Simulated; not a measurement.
`C[SiH](O)CF` and `CO[SiH](C)O` differ in one atom or group.

PBE0-D4/def2-TZVP geometries, multiplicity 1. Each molecule was computed in one conformer, which needn't be the lowest.

```
                                          property  `C[SiH](O)CF`
              HOMO–LUMO gap (PBE0/def2-TZVPP) / eV           8.58
               HOMO energy (B3LYP/def2-TZVPP) / eV          -7.94
               LUMO energy (B3LYP/def2-TZVPP) / eV           0.14
size of the dipole moment (ωB97M-V/def2-TZVPP) / D           0.84
             HOMO–LUMO gap (B3LYP/def2-TZVPP) / eV           8.07
  size of the dipole moment (B3LYP/def2-TZVPP) / D           0.85
```

**Question.** What does the change do to each property? (An estimate is asked.)

**Answer.** Computed: 
| property | `CO[SiH](C)O` | shift |
| --- | --- | --- |
| HOMO–LUMO gap (PBE0/def2-TZVPP) / eV | 8.88 | 0.30 |
| HOMO energy (B3LYP/def2-TZVPP) / eV | -7.90 | 0.04 |
| LUMO energy (B3LYP/def2-TZVPP) / eV | 0.41 | 0.27 |
| size of the dipole moment (ωB97M-V/def2-TZVPP) / D | 1.57 | 0.73 |
| HOMO–LUMO gap (B3LYP/def2-TZVPP) / eV | 8.32 | 0.25 |
| size of the dipole moment (B3LYP/def2-TZVPP) / D | 1.56 | 0.71 |

Dipoles are sizes alone; their direction can turn.

B3LYP here is the variant with VWN-RPA as its local correlation; programs differ in this.

Positive LUMOs are unbound, so they and the gaps depend on the basis.

Wall-clock times of runs on species here (12 to 13 atoms): PBE0-D4/def2-TZVPP single point (2 runs), 3.4 to 13 s each on 2 to 4 threads, plus one NVIDIA H100 GPU for one of the runs; PBE0-D4/def2-TZVP vibrational analysis, 2.9 min on 4 threads. They ran on AMD EPYC 7R13 or Intel Xeon Platinum 8259CL. The hosts and some GPUs were shared, so the times are rough. The program was a development build.
